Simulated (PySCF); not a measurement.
Compound: C₅H₁₁NSi₂.
Structure used (PBE0-D3(BJ)/def2-SVP), in Å, numbered top down from 1:
```xyz
19
C5H11NSi2 angstrom
Si    -2.6547    1.0345   -0.7229
C     -1.6819   -0.1516    0.3864
C     -0.2539   -0.2644   -0.0415
C      0.2450   -0.9819   -1.1744
C      1.6055   -0.7990   -1.2142
N      1.9798    0.0034   -0.1570
Si     3.5943    0.6728    0.1143
C      0.8387    0.3320    0.5500
H     -4.0848    1.1203   -0.2847
H     -2.6236    0.5613   -2.1408
H     -2.0528    2.4014   -0.6595
H     -1.7523    0.2133    1.4238
H     -2.1803   -1.1354    0.3656
H     -0.3398   -1.5814   -1.8705
H      2.3463   -1.1907   -1.9093
H      3.7640    1.9891   -0.5673
H      4.5703   -0.3076   -0.4361
H      3.7658    0.8477    1.5832
H      0.8902    0.9595    1.4388
```

All values: PBE0/pcSseg-1 (PySCF, non-relativistic), on one gas-phase PBE0-D3(BJ)/def2-SVP geometry that isn't relaxed in the solvent. The solvent is an IEF-PCM continuum (van der Waals radii × 1.2). Only the electrostatic response of the medium enters.

| run | E − E(gas) (kJ/mol) | HOMO (eV) | HOMO–LUMO gap (eV) | dipole (D) |
| --- | --- | --- | --- | --- |
| gas | 0.00 | -6.10 | 6.37 | 1.67 |
| P | -14.77 | -6.16 | 6.58 | 2.03 |
| Q | -6.21 | -6.10 | 6.48 | 1.85 |

Task: The runs were made in benzene and methanol. Which run belongs to which solvent?

Result: P = methanol, Q = benzene. The dielectric constants are 2.271 (benzene), 32.61 (methanol), and the energy falls further as ε rises. In this model the ground state sees the solvent through ε alone.

Task: How constant is the ratio of the lowering to (ε − 1)/(2ε + 1)?

Result: 
```tsv
solvent	(ε − 1)/(2ε + 1)	E − E(gas) (kJ/mol)	ratio (kJ/mol)	polarisation term (kJ/mol)
benzene	0.229	-6.21	-27.1	-6.53
methanol	0.477	-14.77	-30.9	-16.60
```

The ratio changes by +14.2 % in size from benzene to methanol. The polarisation term is half the interaction of the solute with the induced surface charges.

Run times: 3 timed runs behind this (PBE0/pcSseg-1 NMR shielding; inputs of 19 atoms) took 70 to 75 s of wall time each, on one thread of Arm Neoverse N1. The hosts were shared with other jobs, which can slow a run.
